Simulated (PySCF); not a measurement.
Peak assignment

Structure with atom numbers: `[N:1]#[C:2][Si@@H:3]1[CH2:4][CH2:5][C@@H:6]([Cl:7])[SiH2:8][CH2:9]1` (H(Xn): hydrogen on atom n). Ha(C4), Ha(C5), Ha(Si8), Ha(C9) are cis to C2 on the ring; Hb(C4), Hb(C5), Hb(Si8), Hb(C9) are trans to C2 on the ring.

Theoretical values (PySCF 2.14.0 with density-fitted response routines): coordinates at the GFN2-xTB level, shieldings: GIAO PBE0/pcSseg-1. Gas phase, one computed conformer, relativity neglected.

Chemical shifts δ = σref − σ; $^{13}$C (σ = 186.93 ppm), $^{1}$H (σ = 31.72 ppm) against TMS, all at this level.

(1) Assign these signals to the numbered atoms. $^{13}$C{$^{1}$H} NMR (computed): δ 125.9 (C), 49.8 (CH), 31.6 (CH2), 9.1 (CH2), -12.1 (CH2).

(2) Assign these signals to the numbered atoms. $^{1}$H NMR (600 MHz, computed): δ 4.79 (m, 1H), 4.71 (m, 1H), 4.45 (m, 1H), 3.78 (m, 1H), 2.54 (m, 1H), 2.29 (m, 1H), 1.66 (m, 1H), 0.86 (m, 1H), 0.41 (m, 1H), 0.05 (m, 1H).

Results:

(1) 
125.9 → C2, nitrile carbon: typical of a nitrile
49.8 → C6, sp3 CH bonded to Cl and Si: deshielded by the electronegative neighbour
31.6 → C5, sp3 CH2 in a ring: saturated and bonded to C and H only
9.1 → C4, sp3 CH2 bonded to Si: an electropositive neighbour leaves it electron-rich and shielded
-12.1 → C9, sp3 CH2 bonded to 2 Si: an electropositive neighbour leaves it electron-rich and shielded

(2) 
| δ (ppm) | atoms | environment | reason |
| --- | --- | --- | --- |
| 4.79 | H(Si3) | hydrogen on a silicon bonded to 3 C, in a 6-membered ring | – |
| 4.71 | Ha(Si8) | hydrogen on a silicon bonded to 2 C, in a 6-membered ring | – |
| 4.45 | Hb(Si8) | hydrogen on a silicon bonded to 2 C, in a 6-membered ring | – |
| 3.78 | H(C6) | hydrogen on an sp3 CH bonded to Cl and Si | its carbon carries Cl, which withdraws density |
| 2.54 | Hb(C5) | hydrogen on an sp3 CH2 in a ring | – |
| 2.29 | Ha(C5) | hydrogen on an sp3 CH2 in a ring | – |
| 1.66 | Hb(C4) | hydrogen on an sp3 CH2 bonded to Si | – |
| 0.86 | Ha(C4) | hydrogen on an sp3 CH2 bonded to Si | an electropositive neighbour shields it, as in TMS itself |
| 0.41 | Hb(C9) | hydrogen on an sp3 CH2 bonded to 2 Si | an electropositive neighbour shields it, as in TMS itself |
| 0.05 | Ha(C9) | hydrogen on an sp3 CH2 bonded to 2 Si | – |

H(Si3) and Ha(Si8) lie closer than the usual error of such a calculation, so a measured spectrum could show them in the other order.

Carbons that carry Cl, above all several Cl atoms, come out too deshielded, partly because spin–orbit coupling is missing. Shifts are as computed. Against solution values, carbons near 30 ppm lie about +3 ppm off and those near 130 ppm about +5 ppm; carbons on Cl a further +6 ppm. Of 1309 compounds with measured shifts, 239 miss one by over three times the rms of a fit or turn the order of signals round; such compounds aren't used in these exercises. Multiplicities follow the n + 1 count of equivalent neighbours, as no J values were calculated; m marks all less simple cases, F and P coupling included.

Timing: the PBE0/pcSseg-1 NMR shielding run behind this (19 atoms in its input) needed 1.9 min of wall time on one thread of Arm Neoverse N1, with a peak memory of 0.99 GiB. The host was shared, so the time is rough.
